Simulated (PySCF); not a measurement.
NMR parameters of Mo(py)(CO)5

Mo(py)(CO)5, C10H5MoNO5, point group C2.

Bonds: Mo1-N2, Mo1-C13, Mo1-C15, Mo1-C17, Mo1-C19, Mo1-C21, N2-C3, N2-C7, C3-C4, C4-C5, C5-C6, C6-C7, C13-O14, C15-O16, C17-O18, C19-O20, C21-O22. C3 carries H8; C4 carries H9; C5 carries H10; C6 carries H11; C7 carries H12.

GIAO calculations in PySCF 2.14.0 with density-fitted response routines on the PBE0-D3(BJ)/def2-SVP structure: isolated species, scalar relativity only through the core potential, equivalent atoms averaged; basis pcSseg-1 (def2-TZVP on Mo).

Q: Give the isotropic shieldings (ppm) with PBE0, wB97X-D.

A: 
| atoms | environment | PBE0 | wB97X-D |
| --- | --- | --- | --- |
| O14 | oxygen bonded to C | -96.8 | -96.9 |
| O16/O18/O20/O22 | oxygen bonded to C | -81.7 | -84.1 |
| N2 | nitrogen bonded to 2 C, Mo | -34.1 | -33.3 |
| C13 | carbon bonded to Mo, O | -41.9 | -44.2 |
| C15/C17/C19/C21 | carbon bonded to Mo, O | -32.0 | -34.4 |
| C3/C7 | carbon bonded to C, N, H | 23.4 | 22.0 |
| C5 | carbon bonded to 2 C, H | 41.5 | 39.4 |
| C4/C6 | carbon bonded to 2 C, H | 54.8 | 54.1 |
| H8/H12 | hydrogen on a carbon bonded to C, N | 22.47 | 22.57 |
| H10 | hydrogen on a carbon bonded to 2 C | 23.52 | 23.56 |
| H9/H11 | hydrogen on a carbon bonded to 2 C | 24.01 | 24.08 |
| HOMO–LUMO gap (eV) | – | 4.15 | 7.37 |

Q: And the chemical shifts, against references computed in the same way?

A: 
| atoms | nucleus, reference | PBE0 | wB97X-D |
| --- | --- | --- | --- |
| O14 | 17O, H2O | 431.3 | 430.1 |
| O16/O18/O20/O22 | 17O, H2O | 416.3 | 417.3 |
| N2 | 15N, NH3 | 299.7 | 297.3 |
| C13 | 13C, TMS | 226.3 | 228.8 |
| C15/C17/C19/C21 | 13C, TMS | 216.4 | 218.9 |
| C3/C7 | 13C, TMS | 161.0 | 162.5 |
| C5 | 13C, TMS | 142.9 | 145.1 |
| C4/C6 | 13C, TMS | 129.6 | 130.5 |
| H8/H12 | 1H, TMS | 8.79 | 8.81 |
| H10 | 1H, TMS | 7.74 | 7.82 |
| H9/H11 | 1H, TMS | 7.26 | 7.30 |

Q: Which part of the shielding of O14 depends on the functional?

A: Diamagnetic: PBE0 399, wB97X-D 400 ppm; paramagnetic: PBE0 -496, wB97X-D -497 ppm.

Mo is described by an effective core potential, so it has no shielding of its own here; spin–orbit effects on the atoms bonded to it, which can be large, are absent, and the values of these neighbours are rough. Unscaled 17O shifts of doubly bonded oxygen tend to come out too high, by tens of ppm or more. Experimental scales use liquid or dissolved standards, which lie at an offset from isolated NH3 (liquid NH3: subtract about 20 ppm) and H2O (liquid H2O: subtract about 36 ppm). Unscaled 15N shifts of sp2 nitrogen often come out too high even then, by a few to some tens of ppm.

Wall times with 22 atoms in the input: PBE0/pcSseg-1 Mo:def2-TZVP NMR shielding, 1.9 min; wB97X-D/pcSseg-1 Mo:def2-TZVP NMR shielding, 2 min. They ran on 2 threads of Intel Xeon Platinum 8488C. The times give a sense of scale, and aren't a controlled comparison. The hosts were shared, so the times are rough.
